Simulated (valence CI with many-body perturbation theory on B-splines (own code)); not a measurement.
## Valence orbitals of Db LVI

Computed by relativistic CI+MBPT: four valence electrons over a frozen Dirac-Fock core [Kr] 4d10, a basis of 7 s, 7 p, 7 d, 7 f, 4 g, 2 h functions for each j, with the one-electron correlation potential Σ1 (screened to all orders), the two-electron term Σ2, the three-electron term Σ3, Breit, model QED; selected single and double excitations, second order for the rest, scaled by the run's own slope (own B-spline code, finite nucleus).

No measured spectrum was set against this ion. As an estimate, large intervals hold to a few tenths of a per cent, small ones and those within an open d or f shell to about a per cent. The list stops below the first excitations out of the core. The start configuration was taken from a lighter ion of the sequence.

These are the spectroscopic orbitals of the CI (the correlating ones are not listed), shaped by the core and the other valence electrons. h is the expectation value of the core's Dirac-Fock operator, without the valence repulsion; Σ1 is computed up to l = 3 at one energy for each symmetry, that of its lowest orbital but kept below the first core excitation, so for empty shells it is not the orbital's own correlation shift; Breit and QED include the response of the core.

| Orbital | h (hartree) | Σ1 (cm⁻¹) | Breit (cm⁻¹) | QED (cm⁻¹) | ⟨r⟩ (bohr) |
| --- | --- | --- | --- | --- | --- |
| 5s1/2 | -104.27 | -22628 | 22889 | 16700 | 0.4383 |
| 6s1/2 | -66.946 | -7912 | 11277 | 8418 | 0.6838 |
| 7s1/2 | -46.715 | -3986 | 6438 | 4929 | 0.9799 |
| 5p1/2 | -100.57 | -22391 | 34418 | 2972 | 0.4407 |
| 6p1/2 | -64.986 | -8200 | 17802 | 1569 | 0.6884 |
| 7p1/2 | -45.543 | -4163 | 10078 | 924 | 0.9900 |
| 5p3/2 | -91.643 | -15551 | 15413 | 3284 | 0.4868 |
| 6p3/2 | -60.333 | -6534 | 8325 | 1798 | 0.7432 |
| 7p3/2 | -42.796 | -3487 | 5771 | 1079 | 1.055 |
| 5d3/2 | -86.133 | -16961 | 13286 | -644 | 0.4863 |
| 6d3/2 | -57.341 | -7214 | 7398 | -337 | 0.7508 |
| 7d3/2 | -40.992 | -3883 | 4480 | -198 | 1.071 |
| 5d5/2 | -84.44 | -15642 | 8849 | 29.6 | 0.4974 |
| 6d5/2 | -56.431 | -6723 | 4871 | 33.9 | 0.7638 |
| 7d5/2 | -40.444 | -3631 | 3013 | 26.4 | 1.086 |
| 4f5/2 | -129.59 | -33656 | 11829 | -2537 | 0.2456 |
| 5f5/2 | -78.185 | -17348 | 5403 | -858 | 0.4822 |
| 4f7/2 | -128.36 | -31991 | 4456 | -1643 | 0.2495 |
| 5f7/2 | -77.671 | -16607 | 2361 | -516 | 0.4863 |
| 5g7/2 | -72.206 |  | 281 | -375 | 0.4536 |
| 5g9/2 | -72.039 |  | -878 | -236 | 0.4555 |

Among the shells of the start configuration 4f4, Σ1 is largest in size for 4f5/2, where it is 0.12 % of h.

Lowest root of each symmetry, sizes in configuration state functions:

| J | Parity | Roots | Reference | Variational | Second order | Change by selected CI (cm⁻¹) | Change by second order (cm⁻¹) |
| --- | --- | --- | --- | --- | --- | --- | --- |
| 0 | even | 7 | 30 | 7518 | 14113 | -10654 | -1 |
| 1 | even | 8 | 72 | 17650 | 43354 | -6867 | -1 |
| 2 | even | 18 | 116 | 26743 | 40089 | -8196 | -1 |
| 3 | even | 14 | 126 | 27126 | 82568 | -7167 | -5 |
| 4 | even | 20 | 137 | 27864 | 58883 | -6688 | -4 |
| 5 | even | 15 | 120 | 26960 | 32336 | -5686 | -3 |
| 6 | even | 14 | 100 | 26262 | 39356 | -6077 | -2 |
| 7 | even | 8 | 70 | 21344 | 18062 | -5904 | -1 |
| 8 | even | 8 | 49 | 16467 | 23842 | -5918 | -1 |
| 9 | even | 3 | 26 | 10490 | 15195 | -5676 | -1 |
| 10 | even | 2 | 14 | 5578 | 671 | -5971 | -1 |
| 0 | odd | 1 | 22 | 4892 | 13626 | -8654 | -4 |
| 1 | odd | 2 | 61 | 12657 | 40039 | -8384 | -4 |
| 2 | odd | 3 | 87 | 16878 | 61997 | -8716 | -5 |
| 3 | odd | 2 | 99 | 19313 | 48428 | -9573 | -11 |
| 4 | odd | 2 | 98 | 17832 | 47073 | -6872 | -5 |
| 5 | odd | 3 | 86 | 19416 | 40054 | -7599 | -5 |
| 6 | odd | 2 | 66 | 17078 | 61548 | -7035 | -12 |
| 7 | odd | 1 | 44 | 13110 | 32754 | -7390 | -14 |
| 8 | odd | 1 | 25 | 10100 | 30280 | -7503 | -9 |

Cost: the run behind this took 2.3 min of wall time on one thread of Intel Xeon at 2.3 GHz. The host was shared with other jobs, which can slow a run.
